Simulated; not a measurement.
Input (HF/aug-cc-pV(Q+d)Z):
A basis named .json is the Basis Set Exchange file of that set.

Input:
```yaml
crystal:
  periodic: [false, false, false]
  atoms:
    - {symbol: F, position_ang: [-0.92925186, 1.15465576, -0.28867094]}
    - {symbol: C, position_ang: [-0.47716006, 0.04464233, 0.31775044]}
    - {symbol: F, position_ang: [-1.09408911, -1.01463247, -0.23142999]}
    - {symbol: Cl, position_ang: [1.28023052, -0.09512174, 0.08181567]}
    - {symbol: H, position_ang: [-0.69088967, 0.08900590, 1.38353929]}
basis:
  gaussian:
    orbitals: aug-cc-pV_Q+d_Z.json
hamiltonian:
  xc: hf
magnetization: {spin_polarized: true, initial_magnetization: 2}
```

End of the output:

```
1392 factors; their error is unknown
mean field: 1.77 GiB planned
mean field evaluation 1: about -18954.3449 eV, gradient 2.4e1 eV
mean field evaluation 2: about -18956.7151 eV, gradient 1.6e1 eV
mean field evaluation 4: about -18958.0592 eV, gradient 2.1e0 eV
mean field evaluation 8: about -18958.2606 eV, gradient 3.0e-1 eV
mean field evaluation 16: about -18958.5220 eV, gradient 3.4e-5 eV
mean field evaluation 32: about -18958.5014 eV, gradient 6.2e-2 eV
mean field evaluation 64: about -18957.4756 eV, gradient 5.0e0 eV
mean field evaluation 96: about -18955.9835 eV, gradient 3.5e0 eV
mean field evaluation 128: about -18955.9199 eV, gradient 5.3e0 eV
mean field evaluation 160: about -18958.2661 eV, gradient 1.9e-1 eV
mean field -18958.52199330 eV, -696.7128327058 hartree, gradient 5.6e-6 eV, S^2 2.021097; 3 other end points of the search recorded, 0 dependent functions left out
reference -18958.52199330 eV, -696.7128327058 hartree; 22, 20 occupied and 353, 355 virtual orbitals, 1392 factors
Total energy: -18958.52199330 eV, -696.7128327058 hartree
```

This state (charge 0, triplet) is run at the relaxed geometry of the species with charge 0 and multiplicity 1, and is a spin state other than that species' own.
